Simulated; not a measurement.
Values are calculated unless marked as measured or tabulated.
The praseodymium ion Pr2+, 57 electrons, occupied as [Xe] 4f2 6p1 (not the ground configuration). Code: a radial shooting solver on a logarithmic mesh with Libxc functionals. Model: Dirac Kohn-Sham, Wu-Cohen GGA, spin-unpolarised, spherical densities, point nucleus; open shells are shared between the two j in proportion to 2j + 1.

Spin-orbit splittings of the eigenvalues, e(l+1/2) - e(l-1/2), with zeta = 2 splitting/(2l+1) and mean radii in bohr:

\begin{tabular}{lrrrrr}
shell & occ. & splitting (eV) & zeta (eV) & <r> j=l-1/2 & <r> j=l+1/2 \\ \hline
2p & 6 & 482.3 & 321.5 & 0.08605 & 0.09236 \\
3p & 6 & 95.50 & 63.67 & 0.2618 & 0.2741 \\
3d & 10 & 20.58 & 8.231 & 0.2453 & 0.2491 \\
4p & 6 & 20.72 & 13.81 & 0.6387 & 0.6664 \\
4d & 10 & 3.656 & 1.463 & 0.7175 & 0.7273 \\
4f & 2 & 0.3991 & 0.1140 & 1.013 & 1.023 \\
5p & 6 & 3.124 & 2.083 & 1.633 & 1.709 \\
5d & 0 & 0.3170 & 0.1268 & 2.370 & 2.406 \\
6p & 1 & 0.4549 & 0.3033 & 4.163 & 4.305 \\
\end{tabular}

Run time: the calculation behind this took 0.26 s of wall time on one thread (processor not recorded).
